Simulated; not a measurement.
Problem. Coherent X-ray form factor from a spherical all-electron density. Method: Dirac Kohn-Sham, PBE, spin-unpolarised, spherical densities, finite nucleus; Fermi nuclear charge, rms radius of each element as measured or else 0.836 A^(1/3) + 0.57 fm; computed with a radial shooting solver on a logarithmic mesh with Libxc functionals.

sin(theta)/lambda (1/angstrom),f0 (electrons)
0.05,106.518
0.1,102.689
0.15,97.720
0.2,92.507
0.25,87.445
0.3,82.649
0.4,73.913
0.5,66.336
0.6,59.896
0.8,49.927
1,42.792
1.25,36.308
1.5,31.311
2,23.478

The species is in the configuration that NIST lists as its ground one. Which atom or ion scatters so?

Solution. Neutral hassium, [Rn] 5f14 6d6 7s2. Extrapolating in s^2 from the first two rows gives f0(0) = 107.8, near the electron count 108; among species with that count, the fall with angle is slower the higher Z, and the table is that of Z = 108; from so few rows the species is fixed only to a neighbour or two.

The calculation behind this took 0.2 s (wall time) on one thread (processor not recorded).
